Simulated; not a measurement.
Isolated molecules relaxed with PBE0-D4/def2-TZVP; ΔE leaves out vibrations. CBS: MP2 limit from def2 TZ/QZ plus the TZ coupled-cluster correction, frozen cores. DFT in def2-TZVPP. B3LYP here is the variant with VWN-RPA as its local correlation; programs differ in this. For Br outer-core shells are correlated without core-valence functions, which leaves a few kJ/mol of doubt a bond. Scalar relativity is left out up to krypton. Each species was taken in one conformer, which may not be the lowest.

`[Cl][Zn][Br]` + ethanol → `CC[O][Zn][Cl]` + HBr  (ligand exchange at a Zn–Br bond)

| level | ΔE (kcal/mol) | difference from CCSD(T)/CBS |
| --- | --- | --- |
| revPBE-D4 | 26.0 | -2.5 |
| B97M-V | 26.7 | -1.8 |
| B3LYP-D4 | 27.2 | -1.3 |
| BLYP | 25.3 | -3.2 |
| PBE0 | 29.8 | 1.3 |
| LC-ωPBE | 28.0 | -0.5 |
| RPA@PBE/def2-TZVPP | 24.1 | -4.4 |
| CCSD/def2-SVP | 26.7 | -1.8 |
| CCSD/def2-TZVPP | 27.4 | -1.1 |
| SCS-MP2/def2-QZVPP | 27.2 | -1.3 |
| CCSD(T)/CBS | 28.5 | 0 |

Largest T1 diagnostic among the species: 0.015.

At CCSD(T), def2-SVP lies −2.4 kcal/mol from the extrapolated value and def2-TZVPP −2.0 kcal/mol. From PBE to PBE0 (25 % exact exchange), in def2-TZVPP and without D4, ΔE moves by +3.0 kcal/mol.

CCSD(T)/CBS has its own doubt, a few kJ/mol and more with outer-core shells, so smaller differences from it don't rank the levels.

Wall times of runs on species here (2 to 10 atoms): CCSD(T)/def2-SVP single point (2 runs), 0.45 to 2 s each on 2 threads; PBE0-D4/def2-TZVP vibrational analysis (4 runs), 3.5 s to 3.3 min each on 2 to 4 threads. They ran on various AMD EPYC and Arm Neoverse processors (where recorded). Some hosts were shared, so the times are rough. The program was a development build.
